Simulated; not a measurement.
`CB(F)[SeH]` + `[SiH3][SiH]1[CH2][AlH]1` → `[SeH][SiH]1[CH2][AlH]1` + `CB(F)[SiH3]`  (redistribution)

Program: an electronic-structure code. Geometries: PBE0-D4/def2-TZVP. ΔE: electronic, gas phase. CCSD(T)/CBS is the MP2 limit (def2-TZVPP, def2-QZVPP) plus CCSD(T) − MP2 in def2-TZVPP, frozen cores. For Se outer-core shells are correlated without core-valence functions, which leaves a few kJ/mol of doubt a bond. Scalar relativity is left out up to krypton. Each species was taken in one conformer, which may not be the lowest.

```json
{"species": "`CB(F)[SeH]`", "CCSD(T)/CBS(def2) energy (Eh)": "-2565.84504"}
{"species": "`[SiH3][SiH]1[CH2][AlH]1`", "CCSD(T)/CBS(def2) energy (Eh)": "-862.37337"}
{"species": "`[SeH][SiH]1[CH2][AlH]1`", "CCSD(T)/CBS(def2) energy (Eh)": "-2972.82983"}
{"species": "`CB(F)[SiH3]`", "CCSD(T)/CBS(def2) energy (Eh)": "-455.37253"}
```

(1) Work out ΔE.

Largest T1 diagnostic among the species: 0.014.

Answers

(1) ΔE = (-2972.82983) + (-455.37253) − (-2565.84504) − (-862.37337) = 0.01605 Eh = +0.44 eV.

In def2-TZVPP, CCSD(T) changes the Hartree–Fock value by +0.10 eV (the triples alone add +0.01 eV) and MP2 changes it by +0.10 eV.

Wall times of runs on species here (8 to 11 atoms): PBE0-D4/def2-TZVPP single point (4 runs), 1.9 to 5.5 s each on 2 to 4 threads; PBE0-D4/def2-TZVP vibrational analysis (3 runs), 75 s to 3.8 min each on 2 threads. They ran on AMD EPYC 7B13 or Arm Neoverse V1 (where recorded). Some hosts were shared, and the program was a development build.
